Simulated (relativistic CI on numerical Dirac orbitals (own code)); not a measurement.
**Rn⁹⁺: sensitivity of the levels to the model**

Base calculation: Dirac-Coulomb-Breit CI, KLI orbitals optimised for each configuration, model QED, unscaled Slater integrals.

Configurations in the expansion (outside the closed core [Kr] 4d10 4f14): 5s2 5p6 5d9, 5s2 5p6 5d8 6s, 5s2 5p6 5d8 5f, 5s2 5p5 5d10, 5s2 5p6 5d8 6p, 5s2 5p6 5d8 5g, 5s2 5p6 5d7 6s 6p, 5s2 5p6 5d7 5f 6s, 5s2 5p6 5d8 6d, 5s 5p6 5d10, 5s2 5p5 5d9 5f, 5s2 5p6 5d8 7s, 5s2 5p6 5d8 7p, 5s2 5p6 5d8 6f, 5s2 5p5 5d9 5g, 5s2 5p5 5d9 6s, 5s2 5p6 5d8 8p, 5s2 5p6 5d7 5g 6p, 5s2 5p6 5d8 7f, 5s 5p6 5d9 5f, 5s2 5p6 5d8 8f, 5s2 5p5 5d9 6d, 5s2 5p5 5d9 7s, 5s 5p6 5d8 6s 6p, 5s2 5p6 5d7 6s2, 5s2 5p6 5d6 5f 6s2, 5s2 5p6 5d6 6s2 6p, 5s2 5p6 5d6 5g 6s2, 5s2 5p6 5d6 6s2 6d. Double excitations out of closed p, d and f shells are left out; levels of such configurations are missing from the list, as are those of other unlisted configurations, and high levels can miss mixing partners.

Variants: (1) QED terms removed. Shifts of the energy above 5s2 5p6 5d9 2D_5/2, in cm⁻¹, for the lowest level and the first level of each name with at least 55 % of one term (blank where a level changes its place among those of its configuration and J or its character, or is not in the variant):

```tsv
Level	Base	Δ(1)
5s2 5p6 5d9 2D_5/2	0	0
5s2 5p6 5d9 2D_3/2	38150	-91
5s2 5p6 5d8 6s 4F_9/2	315393	-1034
5s2 5p6 5d8 6s 4F_5/2	355046	-1122
5s2 5p6 5d8 6s 4F_7/2	355442	-1111
5s2 5p6 5d8 6s 4P_1/2	356295	-1050
5s2 5p6 5d8 6s 4P_3/2	366867	-1125
5s2 5p6 5d8 6s 2G_9/2	378507	-1114
5s2 5p6 5d8 6s 2G_7/2	379950	-1114
5s2 5p6 5d8 6s 2P_1/2	381686	-1103
5s2 5p6 5d8 6s 2S_1/2	441162	-1193
5s2 5p6 5d8 6p 4D°_7/2	443487	-110
5s2 5p6 5d8 6p 4G°_7/2	481199	-201
5s2 5p6 5d8 6p 4P°_1/2	494774	-207
5s2 5p6 5d8 6p 2H°_9/2	503141	-198
5s2 5p6 5d8 6p 4G°_11/2	507104	-151
5s2 5p6 5d8 6p 4F°_9/2	513333	-154
5s2 5p6 5d8 6p 2D°_5/2	516690	-151
5s2 5p6 5d8 6p 4G°_9/2	544547	-245
5s2 5p6 5d8 6p 4F°_7/2	548354	-243
5s2 5p6 5d8 6p 2H°_11/2	564038	-242
5s2 5p6 5d8 6p 2G°_7/2	574847	-241
```

At this charge transitions that keep the count of f electrons are usually good to a few per cent. Terms inside the open d or f shell come out 10 to 20 % too wide with unscaled integrals. Levels and lines within the n = 5 or 6 shells can be off by up to 10 % or somewhat more, and those that change n by about 2 %, since core polarisation is missing. Levels that differ in their count of f electrons can be misplaced by several ten thousand cm⁻¹, since the correlation energy of f electrons is missing or only estimated; rates across such gaps can be off by orders of magnitude.

Ionisation energy from one configuration of each of the two ions, the ground ones as tabulated or assumed: base 173.487 eV. The NIST ASD value (theoretical) is 173.9 ± 2.2 eV.

LS names give the leading component of a level, which can be under half, so a name can repeat, a term be missing and a line seem to break the LS rules.

Cost: of two timed runs behind this, the shorter took 4.3 s of wall time and the longer 5 s, on one thread of Intel Xeon 6975P-C (Granite Rapids). The hosts were shared with other jobs.
